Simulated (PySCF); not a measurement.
Level of theory: PBE-D3(BJ)/def2-TZVP // CAM-B3LYP-D3(BJ)/def2-TZVP (PySCF 2.14.0). Gas-phase values, no solvent. One relaxed conformer stands for a flexible species; it need not be the lowest. Excitations are Tamm–Dancoff values on a coarser integration grid. The basis has no diffuse functions, so Rydberg states are missing or too high.

Reference species (SMILES): `C=CB=N` (neutral, multiplicity 1).

```json
{
  "S1–T1 gap (TDA)": "1.11 eV",
  "HOMO–LUMO gap": "4.58 eV",
  "brightest of the four lowest singlets (TDA)": "5.52 eV",
  "LUMO": "-1.93 eV"
}
```

Changed species: `C(=B\[H])/N=C`.

Problem. Give the shifts of the S1–T1 gap (TDA), HOMO–LUMO gap, brightest of the four lowest singlets (TDA) and LUMO.

Solution. the S1–T1 gap (TDA) falls by 0.65 eV, to 0.46 eV; the HOMO–LUMO gap falls by 2.05 eV, to 2.53 eV; the brightest of the four lowest singlets (TDA) drops by 0.20 eV, to 5.32 eV; the LUMO falls by 1.04 eV, to -2.97 eV.
